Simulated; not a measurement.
Correlation energies from several functionals, in hartree. Species: K4+ [Ne] 3s2 3p3; Hs+ [Rn] 5f14 6d5 7s2; Al3+ [Ne]; Cs [Xe] 6s1. Method: non-relativistic Kohn-Sham, PBE, spin-polarised, spherical densities, point nucleus; computed with a radial shooting solver on a logarithmic mesh with Libxc functionals. Every spin shell is full or empty, so the densities are truly spherical. Functionals are evaluated on that one density, not self-consistently.

functional       K4+      Hs+      Al3+       Cs
PW92         -1.2617  -11.620  -0.84882  -5.2580
VWN5         -1.2682  -11.665  -0.85320  -5.2803
PBEsol      -0.67496  -7.8106  -0.45091  -3.3409
LYP         -0.63292  -5.9406  -0.42118  -2.7802
OP (B88)    -0.60547  -5.8519  -0.42416  -2.6994
TPSS        -0.57968  -7.0174  -0.38603  -2.9562
revTPSS     -0.59263  -7.0665  -0.39520  -2.9918
r2SCAN      -0.57998  -7.0939  -0.37547  -2.9715

Time and hardware: 4 timed runs behind this needed 0.16 to 0.53 s of wall time each, on one thread (processor not recorded).
